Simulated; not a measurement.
Basis-set extrapolation for `F/C=C\C(F)(F)F` (PBE0-D4/def2-TZVP geometry, frozen core, the Gaussian-basis code of the program). Multiplicity 1, RHF reference.

```tsv
	def2-TZVPP	def2-QZVPP
HF	-512.725687	-512.747665
MP2 correlation	-1.456258	-1.583790
CCSD(T) correlation	-1.524081	not run
```

Energies in hartree. Use E(X) = E(∞) + A·exp(−7.88·√X) for Hartree–Fock and E(X) = E(∞) + B·X^(−2.97) for correlation, with X = 3 and 4, and add CCSD(T) minus MP2 of the smaller set to the MP2 limit.

Problem. What is the CCSD(T) energy at the basis-set limit?

Solution. HF limit: -512.747665 + (-0.021978) × 0.13774 = -512.75069. MP2 limit: -1.583790 + (-0.127532) × 0.74074 = -1.67826. Higher-order term: -1.524081 − (-1.456258) = -0.06782. Total: -514.49677 hartree, 648.5 kJ/mol below CCSD(T)/def2-TZVPP.

Wall times of runs on this molecule (9 atoms): PBE0-D4/def2-TZVPP single point, 1.4 s; CCSD(T)/def2-TZVPP single point, 1.9 min. They ran on 4 threads of Intel Xeon Platinum 8581C. The hosts were shared, so the times are rough. The program was a development build.
